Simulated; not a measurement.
Program: an electronic-structure code.

Input:

```yaml
crystal:
  lattice:
    - [4.58, 0.0, 0.0]
    - [3.435, 5.949595, 0.0]
    - [0.0, 0.0, 14.58843]
  atoms:
    - { symbol: Be, position: [0.0, 0.0, 0.0685475] }
    - { symbol: Be, position: [0.5, 0.0, 0.0685475] }
    - { symbol: Be, position: [0.0, 0.33333333, 0.0685475] }
    - { symbol: Be, position: [0.5, 0.33333333, 0.0685475] }
    - { symbol: Be, position: [0.0, 0.66666667, 0.0685475] }
    - { symbol: Be, position: [0.5, 0.66666667, 0.0685475] }
    - { symbol: Be, position: [-0.20323038, 0.22637953, 0.18523774] }
    - { symbol: Be, position: [0.30938946, 0.24157528, 0.18921527] }
    - { symbol: Be, position: [-0.18968917, 0.56884624, 0.18786719] }
    - { symbol: Be, position: [0.34462698, 0.5837809, 0.1984813] }
    - { symbol: Be, position: [-0.20054943, 0.90043818, 0.19282111] }
    - { symbol: Be, position: [0.34358225, 0.88665094, 0.19407027] }
    - { symbol: Be, position: [0.05544391, -0.02056706, 0.32342623] }
    - { symbol: Be, position: [0.51803004, 0.01074026, 0.32779209] }
    - { symbol: Be, position: [0.01313167, 0.33043028, 0.3205174] }
    - { symbol: Be, position: [0.47376908, 0.31873989, 0.31573144] }
    - { symbol: Be, position: [0.0075076, 0.64768538, 0.31922084] }
    - { symbol: Be, position: [0.50750607, 0.65286475, 0.31365903] }
basis:
  ecutwfc: 420.0
kpoints:
  mp_grid: { grid: [3, 2, 1] }
hamiltonian:
  xc: pbe
scf:
  occupations: { method: fermi_dirac, width: 0.05 }
  lower_state_search: "off"
  max_iter: 73
md:
  timestep: 1
  n_steps: 25
  ensemble: nvt_langevin
  temperature: 1000.0
  initial_velocities: maxwell_boltzmann
  seed: 437566
  friction: 0.01
  constraints: [{ sites: [0, 1, 2, 3, 4, 5] }]
  pressure: 1.0
```

Command:

```bash
$ dft run input.yaml --threads 1 --pin off --max-ram 3072MiB --backend cpu --events-out ev --progress --plain --runs-dir out
```

Problem. What does the program answer?

Solution. The program refused the input.

```
Error: invalid value for `md.pressure`: only applies to ensemble: npt_langevin — drop it or switch ensemble
```

The PBE dynamics run behind this (18 atoms in its input) lasted 0.03 s of wall time on one thread of Arm Neoverse V1. The host was shared, and the program was a development build.
